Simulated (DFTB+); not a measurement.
DFTB+ input (SCC-DFTB): The folder sk holds the Slater-Koster set scc that CP2K ships.

```
Geometry = xyzFormat {
4

O      1.15230197    -0.04300574     0.03429933
C     -0.04514173     0.30991463     0.00244234
O     -1.09223509    -0.36937562    -0.03754919
H     -0.20968472     1.43956304     0.01134476
}
Driver = GeometryOptimization {
  Optimizer = Rational {}
  MaxSteps = 500
  OutputPrefix = "geo_end"
  Convergence { GradElem = 1e-5 }
}
Hamiltonian = DFTB {
  SCC = Yes
  SCCTolerance = 1e-8
  MaxSCCIterations = 300
  Charge = -1
  SlaterKosterFiles = Type2FileNames {
    Prefix = "sk/"
    Separator = ""
    Suffix = ".spl"
    LowerCaseTypeName = Yes
  }
  MaxAngularMomentum {
    C = "p"
    H = "s"
    O = "p"
  }
  Filling = Fermi { Temperature [K] = 0 }
}
ParserOptions { ParserVersion = 14 }
```

Output:

```
|===============================================================================
|
|  DFTB+ development version
|
|  Copyright (C) 2006 - 2025  DFTB+ developers group
|
|===============================================================================
|
|  When publishing results obtained with DFTB+, please cite the following
|  reference:
|
|    Recent Developments in DFTB+, a Software Package for Efficient Atomistic
|    Quantum Mechanical Simulations, J. Phys. Chem. A 129, 5373−5390 (2025).
|    [https://doi.org/10.1021/acs.jpca.5c01146]
|
|  You should also cite additional publications crediting the parametrization
|  data you use. Please consult the documentation of the SK-files for the
|  references.
|
|===============================================================================

Reading input file 'dftb_in.hsd'
Parser version: 14

--------------------------------------------------------------------------------
Reading SK-files:
./sk/oo.spl
./sk/oc.spl
./sk/oh.spl
./sk/cc.spl
./sk/ch.spl
./sk/hh.spl
Done.

Processed input in HSD format written to 'dftb_pin.hsd'

Starting initialization...
--------------------------------------------------------------------------------
WARNING!
-> Dipole printed for a charged system : origin dependent quantity
Mode:                        Geometry optimisation relaxation
Self consistent charges:     Yes
SCC-tolerance:                 0.100000E-07
Max. scc iterations:                    300
Shell resolved Hubbard:      No
Spin polarisation:           No
Nr. of up electrons:             9.000000
Nr. of down electrons:           9.000000
Periodic boundaries:         No
Electronic solver:           Relatively robust
Mixer:                       Broyden mixer
Mixing parameter:                  0.200000
Nr. of chrg. vec. in memory:            300
Max. SCC-cycles:                        300
Max. nr. of geometry steps:             500
Electronic temperature:              0.100000E-07 H      0.272114E-06 eV
Initial charges:             Set automatically (system chrg:  -0.100E+01)
Included shells:             O:  s, p
                             C:  s, p
                             H:  s
[...]

 iSCC Total electronic   Diff electronic      SCC error
    1   -0.89792618E+01    0.00000000E+00    0.12066477E-04
    2   -0.89792618E+01   -0.39155945E-06    0.78988173E-05
    3   -0.89792618E+01   -0.79705131E-11    0.11917459E-05
    4   -0.89792618E+01   -0.49169557E-11    0.31601255E-06
    5   -0.89792618E+01   -0.69277917E-13    0.20418778E-10

Total Energy:                       -8.7427863513 H         -237.9033 eV
Extrapolated to 0K:                 -8.7427863513 H         -237.9033 eV
Total Mermin free energy:           -8.7427863513 H         -237.9033 eV
Force related energy:               -8.7427863513 H         -237.9033 eV

>> Charges saved for restart in charges.bin

total energy  -8.7427864E+00 H       energy change -2.1516300E-10 H
gradient norm  1.1803749E-05 H/a0    max. gradient  9.8062201E-06 H/a0
step length    1.5739606E-05 a0      max. step      1.2633366E-05 a0

Geometry converged

 Fermi distribution function

Geometry optimization step: 12

********************************************************************************
 iSCC Total electronic   Diff electronic      SCC error
    5   -0.89792618E+01   -0.69277917E-13    0.20418778E-10
********************************************************************************

 Total charge:    -1.00000000

 Atomic gross charges (e)
 Atom           Charge
    1      -0.62984560
    2       0.53667353
    3      -0.62984617
    4      -0.27698176

Nr. of electrons (up):     18.00000000
Atom populations (up)
 Atom       Population
    1       6.62984560
    2       3.46332647
    3       6.62984617
    4       1.27698176

l-shell populations (up)
 Atom Sh.   l       Population
    1   1   0       1.77418150
    1   2   1       4.85566410
    2   1   0       1.07414514
    2   2   1       2.38918133
    3   1   0       1.77418177
    3   2   1       4.85566440
    4   1   0       1.27698176

Orbital populations (up)
 Atom Sh.   l   m       Population  Label
    1   1   0   0       1.77418150  s
    1   2   1  -1       1.82830381  p_y
    1   2   1   0       1.59075273  p_z
    1   2   1   1       1.43660756  p_x
    2   1   0   0       1.07414514  s
    2   2   1  -1       0.81340376  p_y
    2   2   1   0       0.81843940  p_z
    2   2   1   1       0.75733817  p_x
    3   1   0   0       1.77418177  s
    3   2   1  -1       1.71629149  p_y
    3   2   1   0       1.59055896  p_z
    3   2   1   1       1.54881395  p_x
    4   1   0   0       1.27698176  s

Fermi level:                         0.1815396438 H            4.9399 eV
Band energy:                        -2.8185988686 H          -76.6980 eV
TS:                                  0.0000000000 H            0.0000 eV
Band free energy (E-TS):            -2.8185988686 H          -76.6980 eV
Extrapolated E(0K):                 -2.8185988686 H          -76.6980 eV
Input / Output electrons (q):     18.0000000000     18.0000000000

Energy H0:                          -9.1726885243 H         -249.6016 eV
Energy SCC:                          0.1934267214 H            5.2634 eV
Total Electronic energy:            -8.9792618029 H         -244.3381 eV
Repulsive energy:                    0.2364754517 H            6.4348 eV
Total energy:                       -8.7427863513 H         -237.9033 eV
Extrapolated to 0:                  -8.7427863513 H         -237.9033 eV
Total Mermin free energy:           -8.7427863513 H         -237.9033 eV
Force related energy:               -8.7427863513 H         -237.9033 eV

Non-constrained calculation

SCC converged

Full geometry written in geo_end.{xyz|gen}

Warning: dipole moment is not defined absolutely!
Dipole moment:   -0.00416057    0.02884634    0.00022642 au
Dipole moment:   -0.01057512    0.07332009    0.00057551 Debye

Geometry converged
```

The dipole moment of an ion depends on the origin.
